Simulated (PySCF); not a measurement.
**Shapes and spin states of MdH₄⁻**

These are results of PBE0 in PySCF with Md Stuttgart RSC 1997 with ECP60, H def2-SVP; scalar-relativistic core potentials, no spin–orbit coupling; density-fitted integrals, not measurements.

Relaxations began from a few typed shapes and spin states; open shells are unrestricted. The search is not exhaustive: other isomers or separated fragments can lie lower, and high-lying points may rest on an excited occupation.

Problem. Which is the lowest minimum found?
A. triplet D2d: Md–H 2.052 Å (×4); H–Md–H 103.9° (×2), H–Md–H 112.3° (×4)
B. triplet D4h: Md–H 2.082 Å (×4); H–Md–H 90.0° (×4), H–Md–H 180.0° (×2)
C. singlet (closed shell, unstable to spin polarisation) D2h: Md–H 2.075 Å (×4); H–Md–H 78.2° (×2), H–Md–H 101.8° (×2), H–Md–H 180.0° (×2)
D. triplet D2d: Md–H 2.055 Å (×4); H–Md–H 103.6° (×2), H–Md–H 112.5° (×4)
E. singlet (closed shell, unstable to spin polarisation) D2: Md–H 2.079 Å (×4); H–Md–H 85.7° (×2), H–Md–H 103.7° (×2), H–Md–H 146.8° (×2)

Solution. A. The others lie at 25.4 (triplet D2d, a saddle point), 67.7 (triplet D4h, a saddle point), 152.4 (singlet D2), 157.4 (singlet D2h, a saddle point) kJ/mol above it.

Formally Md is in oxidation state +3, with 12 electrons left for the f, d and s shells; the Mulliken f population is 12.19 and the spin on Md 1.83.

For the lowest minimum: other spin states or occupations of the open shell can lie lower. The pruned grid is coarse for the open f shell: energies are uncertain by about 2 kJ/mol and soft modes are noisy. The lowest empty level of this anion is unbound, so it and the gap depend on the basis. The basis has no diffuse functions, which an anion would want. Spin–orbit coupling, left out here, can matter for elements this heavy.

Run times: 5 timed runs behind this (inputs of 5 atoms) took 28 to 82 s of wall time each (median 50 s), on 4 to 8 threads (processor not recorded).
